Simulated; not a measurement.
Results of a calculation; reference values are marked as such.
Species: the thallium ion Tl3+. Configuration: [Xe] 4f14 5d10 (the NIST ground configuration). Code: a radial shooting solver on a logarithmic mesh with Libxc functionals. Model: scalar-relativistic Kohn-Sham, PBE, spin-polarised, spherical densities, finite nucleus; Fermi nuclear charge, rms radius 5.4759 fm.

Local quantities along the radius. ELF = 1/(1 + alpha^2) is the electron localisation function; alpha = (tau - tau_W)/tau_unif compares the Pauli kinetic energy density with that of the uniform gas (summed over spins); s = |grad rho|/(2 (3 pi^2)^(1/3) rho^(4/3)) is the reduced gradient. tau is taken from the large components.

r (bohr),ELF,alpha,s
0.0009649,1.000,0.02236,0.9220
0.001297,0.999,0.02446,0.8011
0.001744,0.999,0.02774,0.7136
0.002345,0.999,0.03297,0.6542
0.003153,0.998,0.04156,0.6191
0.004239,0.997,0.05646,0.6066
0.005699,0.993,0.08434,0.6160
0.007662,0.980,0.1416,0.6473
0.0103,0.932,0.2710,0.6957
0.01385,0.752,0.5746,0.7325
0.01862,0.438,1.133,0.6666
0.02503,0.339,1.395,0.4367
0.03366,0.537,0.9294,0.2830
0.04525,0.732,0.6056,0.3352
0.06084,0.660,0.7179,0.4570
0.0818,0.376,1.289,0.4181
0.11,0.472,1.058,0.2130
0.1479,0.712,0.6361,0.3130
0.1988,0.492,1.016,0.4950
0.2673,0.323,1.448,0.2197
0.3565,0.682,0.6829,0.2233
0.4793,0.637,0.7556,0.4794
0.6444,0.318,1.463,0.5467
0.8663,0.532,0.9385,0.3610
1.165,0.681,0.6841,0.5393
1.566,0.487,1.027,0.8948
2.105,0.188,2.080,1.612
2.831,0.029,5.790,3.553
3.806,0.001,27.91,10.72
5.117,0.000,304.3,48.56

On this mesh the ELF has minima near r = 0.025, 0.094, 0.23, 0.64 bohr, which separate the shells, and maxima near 0.052 (0.74), 0.15 (0.71), 0.41 (0.72), 1.2 (0.68).

Self-consistent cycle (total energy in hartree, residual of the potential): 1: -20206.51321, 2e+01; 2: -20232.62930, 1e+01; 3: -20238.64742, 1e+00; 4: -20238.50667, 1e+00; 5: -20238.62580, 3e-02; 6: -20238.63269, 2e-02; 7: -20238.63277, 1e-02; 8: -20238.63284, 3e-03; 9: -20238.63285, 3e-05; 10: -20238.63285, 2e-05; 11: -20238.63285, 9e-06; 12: -20238.63285, 8e-07; 13: -20238.63285, 2e-08; 14: -20238.63285, 1e-08.

The calculation behind this took 0.39 s of wall time on one thread of Arm Neoverse N1. The host was shared, so the time is rough.
